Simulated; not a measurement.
Rf85+, configuration [Ar] 4s1 (not the ground configuration). Calculated with a radial shooting solver on a logarithmic mesh with Libxc functionals: Dirac Kohn-Sham, PBE, spin-unpolarised, spherical densities, finite nucleus; Fermi nuclear charge, rms radius 5.95 fm (estimated from 0.836 A^(1/3) + 0.57 fm).

Unscreened Slater integrals over Kohn-Sham orbitals (eV). Large and small components are both included. Empty in this configuration: 3d3/2.

| integral | value |
|---|---|
| F0(4s1/2,4s1/2) | 110.07 |
| F0(4s1/2,3p3/2) | 132.90 |
| G1(4s1/2,3p3/2) | 14.987 |
| F0(4s1/2,3p1/2) | 137.86 |
| G1(4s1/2,3p1/2) | 14.692 |
| F0(4s1/2,3s1/2) | 135.42 |
| G0(4s1/2,3s1/2) | 12.377 |
| F0(4s1/2,3d3/2) | 137.34 |
| G2(4s1/2,3d3/2) | 13.603 |
| F0(3p3/2,3p3/2) | 195.86 |
| F2(3p3/2,3p3/2) | 95.934 |
| F0(3p3/2,3p1/2) | 210.29 |
| G2(3p3/2,3p1/2) | 91.463 |
| F0(3p3/2,3s1/2) | 203.09 |
| G1(3p3/2,3s1/2) | 127.87 |
| F0(3p3/2,3d3/2) | 209.03 |
| F2(3p3/2,3d3/2) | 96.213 |
| G1(3p3/2,3d3/2) | 94.245 |
| G3(3p3/2,3d3/2) | 64.192 |
| F0(3p1/2,3p1/2) | 230.51 |
| F0(3p1/2,3s1/2) | 220.10 |
| G1(3p1/2,3s1/2) | 130.83 |
| F0(3p1/2,3d3/2) | 228.46 |
| G1(3p1/2,3d3/2) | 126.41 |
| F0(3s1/2,3s1/2) | 212.09 |
| F0(3s1/2,3d3/2) | 218.91 |
| G2(3s1/2,3d3/2) | 87.545 |
| F0(3d3/2,3d3/2) | 232.38 |
| F2(3d3/2,3d3/2) | 118.68 |

Run time: the calculation behind this took 0.09 s on one thread (processor not recorded).
